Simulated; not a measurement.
Reactions of C2H9NSSi (`CNCS[SiH3]`).

Computed with an electronic-structure code on PBE0-D4/def2-TZVP structures; ΔE is electronic, products minus reactants. CBS: MP2 limit from def2 TZ/QZ plus the TZ coupled-cluster correction, frozen cores. This one scheme is used for every species. Elements past krypton have def2 core potentials. For Sn outer-core shells are correlated without core-valence functions, which leaves a few kJ/mol of doubt a bond. One conformer a species, not always the lowest.

Question: Order these by ΔE at CCSD(T)/CBS, lowest first. (Estimate.)
A. `CNCS[SiH3]` + `[CH3][SnH]([OH])[OH]` → `C[O][SnH]([CH3])[OH]` + `NCS[SiH3]`
B. `CNCS[SiH3]` + `BN[SiH2]C` → `BN([SiH3])[SiH2]C` + `CNCS`
C. `CNCS[SiH3]` + H₂O → `OCS[SiH3]` + CH₃NH₂
D. `CNCS[SiH3]` + `FC1[SiH2]S1` → `CC1(F)[SiH2]S1` + `NCS[SiH3]`

Answer: D (-35.5 kJ/mol), B (+23.7 kJ/mol), C (+36.9 kJ/mol), A (+48.2 kJ/mol).

Largest T1 diagnostic: 0.014, for `FC1[SiH2]S1`.

Wall times of runs on species here: PBE0-D4/def2-TZVP vibrational analysis (9 runs), 0.8 s to 3.8 min each. They ran on 2 to 4 threads of various AMD EPYC, Arm Neoverse and Intel Xeon processors (where recorded), plus one NVIDIA H100 GPU for one of the runs. Some shared hosts and GPUs; development build.
